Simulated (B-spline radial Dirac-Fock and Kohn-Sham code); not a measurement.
**X-ray scattering factor of Am¹⁹⁺**

System: Am¹⁹⁺, 1s2 2s2 2p6 3s2 3p6 3d10 4s2 4p6 4d10 4f14 5s2 5p6 5d8.

The computed values come from a radial finite-basis atomic code: configuration-average Dirac-Fock orbitals. f₀ is the Fourier transform of the spherical electron density, S the Waller-Hartree incoherent function, and s = sin θ/λ.

```
s (Å⁻¹)      f₀       S
      0  76.000   0.000
   0.05  75.751   0.207
    0.1  75.013   0.811
   0.15  73.817   1.765
    0.2  72.207   3.002
   0.25  70.244   4.444
    0.3  67.996   6.016
   0.35  65.536   7.653
    0.4  62.939   9.309
   0.45  60.272  10.953
    0.5  57.598  12.570
    0.6  52.424  15.709
    0.7  47.704  18.729
    0.8  43.555  21.629
    0.9  39.971  24.375
      1  36.874  26.926
    1.1  34.161  29.256
    1.2  31.739  31.368
    1.4  27.517  35.040
    1.6  23.942  38.207
    1.8  20.975  41.066
      2  18.612  43.707
    2.5  14.866  49.542
      3  12.748  54.263
    3.5  11.017  57.846
      4   9.376  60.531
      5   6.796  64.319
      6   5.386  66.943
```

f₀ starts at the number of electrons, 76, and has fallen to half at s ≈ 0.96 Å⁻¹. The sum of ⟨r²⟩ over the electrons is 13.57 bohr².
